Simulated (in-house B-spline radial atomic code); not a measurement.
Whole-atom quantities along the 103-electron series, configuration [Rn] 5f14 6d3. Breit and QED terms are first order and not part of the total energy; the density at the nucleus is averaged over the nuclear charge. Computed with a radial B-spline atomic code at the basis-set limit: Dirac-Hartree-Fock, average of the configuration, finite nuclei.

For ions that NIST doesn't list, the configuration is carried over from the isoelectronic series.

```csv
ion,Z,E/Z² (Eh),Σ<r²> (bohr²),n(0)/Z³ (bohr⁻³),Lamb diamagnetic shielding (ppm),repulsion over attraction,Breit energy (eV),vacuum polarisation (eV),Dirac less non-relativistic energy (Eh)
Sg3+,106,-3.6242,51.509,14.537,18377.3,0.12849,1689.63,-531.24,-4798.85
Bh4+,107,?,?,?,?,?,?,?,?
Hs5+,108,-3.6722,43.292,16.37,19111.1,0.12593,1817.36,-605.91,-5283.49
Mt6+,109,?,?,?,?,?,?,?,?
Ds7+,110,-3.7211,37.66,18.259,19878.8,0.12324,1953.69,-690.72,-5811.49
Rg8+,111,-3.7461,35.39,19.421,20279.8,0.12184,2025.54,-738.56,-6094.82
Cn9+,112,-3.7714,33.38,20.612,20691.1,0.12042,2099.85,-789.66,-6390.67
Fl11+,114,-3.8231,29.957,23.288,21550.5,0.11752,2256.49,-903.96,-7024.27
Mc12+,115,-3.8495,28.48,24.842,22001.3,0.11602,2339.17,-968.25,-7364.01
Lv13+,116,-3.8764,27.129,26.438,22465.2,0.11451,2424.79,-1037.01,-7718.89
Ts14+,117,?,?,?,?,?,?,?,?
Og15+,118,-3.9315,24.743,30.134,23442.6,0.11142,2605.95,-1192.24,-8480.96
```

Question: Fill in the row of Bh4+.

Answer: E/Z² (Eh): -3.6481; Σ<r²> (bohr²): 46.934; n(0)/Z³ (bohr⁻³): 15.406; Lamb diamagnetic shielding (ppm): 18739.6; repulsion over attraction: 0.12723; Breit energy (eV): 1752.41; vacuum polarisation (eV): -567.18; Dirac less non-relativistic energy (Eh): -5035.62.

Question: Fill in the row of Mt6+.

Answer: E/Z² (Eh): -3.6965; Σ<r²> (bohr²): 40.259; n(0)/Z³ (bohr⁻³): 17.259; Lamb diamagnetic shielding (ppm): 19489.8; repulsion over attraction: 0.1246; Breit energy (eV): 1884.35; vacuum polarisation (eV): -646.69; Dirac less non-relativistic energy (Eh): -5541.39.

Question: Fill in the row of Ts14+.

Answer: E/Z² (Eh): -3.9037; Σ<r²> (bohr²): 25.888; n(0)/Z³ (bohr⁻³): 28.215; Lamb diamagnetic shielding (ppm): 22945.6; repulsion over attraction: 0.11298; Breit energy (eV): 2513.68; vacuum polarisation (eV): -1111.63; Dirac less non-relativistic energy (Eh): -8091.08.

Question: With what power of Z does the column «Dirac less non-relativistic energy (Eh)» change over this range?

Answer: A fit of the logarithm of its size against log Z from Z = 106 to 118 has slope 5.31. An unscreened hydrogenic electron would give 4 at low Z; screening makes the apparent power larger near the neutral end, and relativity raises it again at high Z.

Cost: 24 timed runs behind this took 0.1 to 3 s of wall time each (median 0.8 s), on one thread (processor not recorded).
